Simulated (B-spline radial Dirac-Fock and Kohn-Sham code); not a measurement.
# Sg⁺: photoemission with 2240 eV photons

System: Sg⁺, 1s2 2s2 2p6 3s2 3p6 3d10 4s2 4p6 4d10 4f14 5s2 5p6 5d10 5f14 6s2 6p6 6d3 7s2 (predicted ground configuration).

Input of the calculation (task.json; shells as n, l, electrons):

```json
{"items": [{
  "Z": 106,
  "q": 1,
  "cfg": [[1, 0, 2], [2, 0, 2], [2, 1, 6], [3, 0, 2], [3, 1, 6], [3, 2, 10], [4, 0, 2], [4, 1, 6], [4, 2, 10], [4, 3, 14], [5, 0, 2], [5, 1, 6], [5, 2, 10], [5, 3, 14], [6, 0, 2], [6, 1, 6], [6, 2, 3], [7, 0, 2]],
  "A": 269,
  "rrms": 5.9666,
  "do": ["binding", "quiet", "photo", "scan"],
  "hv": [21.22, 54.9, 80, 258.0, 600, 986.0, 1000, 2000, 2240.0, 2560.0, 2770.0, 4630.0, 8047.8, 9310.0, 12000, 17479.3]
}]}
```

Run with: `python xray_run.py task.json out`

Model: a relativistic central-field model (Hartree-Slater potential of the initial state, Latter tail, multipole expansion of the photon field, Dirac-Fock thresholds). Program: a radial atomic solver. The asymmetry parameter β is from the dipole term alone. Kinetic energies are from the vacuum level. Open shells are spread statistically over j, without multiplet splitting.

```tsv
subshell	electrons	binding (eV)	kinetic (eV)	σ (kb)	β
N2 (4p1/2)	2	2235.9	4.11	9.29	-0.84
N3 (4p3/2)	4	1705.1	534.9	79.5	0.51
N4 (4d3/2)	4	1355.6	884.4	115	0.48
N5 (4d5/2)	6	1265.0	975.0	175	0.93
N6 (4f5/2)	6	804.0	1436.0	211	0.92
N7 (4f7/2)	8	778.7	1461.3	?	?
O1 (5s)	2	618.3	1621.7	6.79	1.11
O2 (5p1/2)	2	520.4	1719.6	5.50	1.13
O3 (5p3/2)	4	378.3	1861.7	25.3	1.15
O4 (5d3/2)	4	234.3	2005.7	28.4	1.00
O5 (5d5/2)	6	213.3	2026.7	41.2	1.33
O6 (5f5/2)	6	46.88	2193.1	26.6	1.12
O7 (5f7/2)	8	43.27	2196.7	32.9	1.12
P1 (6s)	2	111.0	2129.0	1.63	1.20
P2 (6p1/2)	2	76.81	2163.2	1.21	1.29
P3 (6p3/2)	4	50.53	2189.5	4.34	1.23
P4 (6d3/2)	1.2	16.09	2223.9	0.783	1.07
P5 (6d5/2)	1.8	14.87	2225.1	1.05	1.37
Q1 (7s)	2	15.84	2224.2	0.222	1.23
```

Question: What are σ and β for N7 (4f7/2)?

Answer: σ = 266 kb, the largest of all subshells and 26 % of the total, and β = 0.95.
